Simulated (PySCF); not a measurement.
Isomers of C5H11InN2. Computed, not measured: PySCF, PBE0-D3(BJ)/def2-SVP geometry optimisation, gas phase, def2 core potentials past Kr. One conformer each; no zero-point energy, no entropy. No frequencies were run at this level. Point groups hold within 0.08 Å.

Question: Rank from lowest to highest electronic energy at this level (kcal/mol).
A. InMe2(nacnacH), `[CH3][In]1([CH3])[NH]C=CC=[NH]->1`
B. In(IMe)H3, `[H][In]([H])([H])<-[c-]1n(C)cc[n+]1C`

Answer: A (0.0), B (40.9).

```tsv
SMILES	E (Eh)	E rel (kcal/mol)	dipole (D)	point group	A, B, C (MHz)
[CH3][In]1([CH3])[NH]C=CC=[NH]->1	-496.23029	0.0	1.32	near C2v	2011, 937.4, 935.5
[H][In]([H])([H])<-[c-]1n(C)cc[n+]1C	-496.16514	40.9	7.90	–	2024, 785.5, 575.7
```

Q: How do the relative energies change in single points at KT2/pcSseg-1 (def2-TZVP on In) (no added dispersion term) on the same geometries?

A: 
```tsv
SMILES	PBE0-D3(BJ)/def2-SVP (kcal/mol)	KT2/pcSseg-1 (def2-TZVP on In) (kcal/mol)	shift
[CH3][In]1([CH3])[NH]C=CC=[NH]->1	0.0	0.0	0.0
[H][In]([H])([H])<-[c-]1n(C)cc[n+]1C	40.9	48.1	+7.2
```

Each column counts from its own lowest isomer. The order is unchanged; the largest shift is 7.2 kcal/mol.

Wall time of the runs with 19 atoms in the input: KT2/pcSseg-1 In:def2-TZVP NMR shielding (2 runs), 57 to 76 s each; PBE0-D3(BJ)/def2-SVP geometry optimisation (2 runs), 3.1 to 3.7 min each. They ran on one thread of Arm Neoverse V1 or Arm Neoverse V2. Each time covers all that its run computed. The hosts were shared with other jobs, which can slow a run.
